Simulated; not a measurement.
A set of 12 reactions (β-hydride elimination), with CCSD(T)/CBS values in kJ/mol:

```
                                          reaction     ΔE
                         `COBC=O` → `BC=O` + `C=O`  262.7
        `C[CH2][GaH][SeH]` → `[GaH2][SeH]` + `C=C`  137.2
            `C[O][Mg][CH3]` → `[CH3][MgH]` + `C=O`  236.5
          `C[CH2][Zn][NH2]` → `[NH2][ZnH]` + `C=C`  117.4
      `C[O][GeH]([F])[F]` → `[F][GeH2][F]` + `C=O`  158.5
`C[N](C)[In]([OH])[Cl]` → `[OH][InH][Cl]` + `C=NC`  115.1
                 `CO[SiH2]CF` → `FC[SiH3]` + `C=O`  200.1
                           `COBBr` → `BBr` + `C=O`  252.6
    `C[O][Ga]([OH])[Cl]` → `[OH][GaH][Cl]` + `C=O`  150.8
                 `C[CH2][InH2]` → `[InH3]` + `C=C`  119.8
                         `CNB(C)O` → `CBO` + `C=N`  231.0
                  `C[CH2][GeH]` → `[GeH2]` + `C=C`  133.1
```

Isolated molecules relaxed with PBE0-D4/def2-TZVP; ΔE leaves out vibrations. CCSD(T)/CBS is the MP2 limit (def2-TZVPP, def2-QZVPP) plus CCSD(T) − MP2 in def2-TZVPP, frozen cores. This one scheme is used for every species. Functionals use def2-TZVPP. B3LYP here is the variant with VWN-RPA as its local correlation; programs differ in this. def2 core potentials past Kr. For Br, Ga, Ge, In, Mg, Se outer-core shells are correlated without core-valence functions, which leaves a few kJ/mol of doubt a bond. Scalar relativity is left out up to krypton. Each species was taken in one conformer, which may not be the lowest.

**Question.** Give the mean, mean absolute and largest difference (level minus CCSD(T)/CBS, kJ/mol) for: r2SCAN-D4, PBE0-D4, B3LYP-D4, ωB97X-V, ωB97M-V, PBE, r2SCAN, HF/def2-TZVPP, SCS-MP2/def2-TZVPP, CCSD/def2-TZVPP, MP2/def2-QZVPP, SCS-MP2/def2-QZVPP, HF/CBS(def2), MP2/CBS(def2). (Estimate.)

**Answer.** The program gave:
```
             level   mean  mean absolute  largest
         r2SCAN-D4    2.9            5.2     10.6
           PBE0-D4    7.7            8.7     17.8
          B3LYP-D4  -10.2           10.2    -18.9
           ωB97X-V    1.5            3.9     -9.1
           ωB97M-V   -2.9            4.4    -12.4
               PBE  -10.5           10.8    -23.2
            r2SCAN    0.8            4.1    -12.6
     HF/def2-TZVPP  -30.4           30.4    -44.3
SCS-MP2/def2-TZVPP   -6.2            6.2    -13.1
   CCSD/def2-TZVPP   -6.3            6.3    -13.9
    MP2/def2-QZVPP   10.0           10.0     14.0
SCS-MP2/def2-QZVPP   -3.1            3.1     -6.3
      HF/CBS(def2)  -30.4           30.4    -44.0
     MP2/CBS(def2)   12.5           12.5     16.8
```

The largest T1 diagnostic in the set is 0.021, for `BC=O` (customary mark 0.02).

CCSD(T)/CBS is a level of theory with its own doubt, and the functionals carry their triple-zeta basis error, so these figures describe this set and don't rank the functionals.

Wall times of runs on species here (3 to 13 atoms): PBE0-D4/def2-TZVPP single point (28 runs), 0.35 to 4.4 s each on 2 to 4 threads, plus one NVIDIA H100 GPU for one of the runs; r2SCAN-D4/def2-TZVPP single point (28 runs), 0.75 to 7.5 s each on 2 to 4 threads, plus one NVIDIA H100 GPU for one of the runs; wB97X-V/def2-TZVPP single point (28 runs), 0.95 to 14 s each on 2 to 4 threads, plus one NVIDIA H100 GPU for one of the runs; MP2/def2-QZVPP single point (19 runs), 4.3 to 32 s each on 2 to 4 threads, plus one NVIDIA H100 GPU for 2 of the runs; CCSD(T)/def2-TZVPP single point (26 runs), 1 s to 5.6 min each on 2 to 4 threads, plus one NVIDIA H100 GPU for 2 of the runs; PBE0-D4/def2-TZVP vibrational analysis (23 runs), 3 s to 3.4 min each on 2 to 4 threads. They ran on various AMD EPYC, Arm Neoverse and Intel Xeon processors (where recorded). Some hosts and some GPUs were shared, and the program was a development build.
